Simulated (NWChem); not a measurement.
System: C₂H₁₀BP; SMILES of its parts CBC.P

```xyz
14

B      0.4232    -0.5635     0.0000
H      1.6485    -0.4117     0.0000
C     -0.1508    -1.1947     1.3751
H      0.1769    -2.2477     1.4266
H      0.2193    -0.7120     2.2955
H     -1.2538    -1.2121     1.4255
C     -0.1508    -1.1947    -1.3751
H      0.1769    -2.2477    -1.4266
H     -1.2538    -1.2121    -1.4255
H      0.2193    -0.7120    -2.2955
P     -0.0475     1.3672     0.0000
H      0.4304     2.1450    -1.0840
H     -1.4062     1.7844     0.0000
H      0.4304     2.1450     1.0840
```
Atoms are numbered in this order, from 1.

All runs use the structure optimised with PBE0/def2-SVP. Not confirmed as a minimum by frequencies.

Task: Give the principal values of the shielding tensors (ppm) of B1, C3, P11 from B3LYP/6-31G* (spherical d), GIAO (NWChem), with their diamagnetic and paramagnetic parts as GIAO splits them.

Result: 
| atom | σ11 | σ22 | σ33 | isotropic | diamagnetic | paramagnetic |
|---|---|---|---|---|---|---|
| B1 | 119.3 | 136.8 | 143.5 | 133.2 | 188.7 | -55.5 |
| C3 | 180.0 | 185.5 | 191.8 | 185.7 | 247.2 | -61.5 |
| P11 | 450.9 | 452.6 | 546.2 | 483.2 | 967.5 | -484.2 |
